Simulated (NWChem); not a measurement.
```csv
,SMILES,formula,geometry optimised at
A,[O]=[Ti]([Cl])[Cl],TiOCl2,PBE0/def2-SVP
B,[F][Ba][F],BaF2,PBE-D3(BJ)/def2-SVP
C,[OH][Sb]([OH])[SiH3],SiSbH5O2,PBE0/def2-SVP
D,[F][Pb][F],"PbF2, singlet",PBE0/def2-SVP
```

Q: Rank by static isotropic polarisability, lowest first, as NWChem gives it at PBE/def2-SVPD; def2 core potentials past Kr. Flexible species stand in one conformer each, which need not be the lowest.

A: B (36.6 bohr³), D (39.4 bohr³), A (65.8 bohr³), C (87.6 bohr³)
